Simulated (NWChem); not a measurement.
|  | SMILES | formula | geometry optimised at |
|---|---|---|---|
| A | C=C(C)C(=O)OC(C)C | C7H12O2 | PBE0/def2-SVP |
| B | [SiH3][Si]Br | Si2H3Br, singlet | PBE0/def2-SVP |
| C | [F][Al]([NH2])[F] | AlNH2F2 | PBE0/def2-SVP |
| D | CN[Si](F)(F)F | CH4F3NSi | PBE0/def2-SVP |

**Question.** Rank by dipole moment, lowest first, as NWChem gives it at MN15/6-31G*. Flexible species stand in one conformer each, which need not be the lowest.

**Answer.** B (1.12 D), A (1.74 D), C (2.63 D), D (3.01 D)
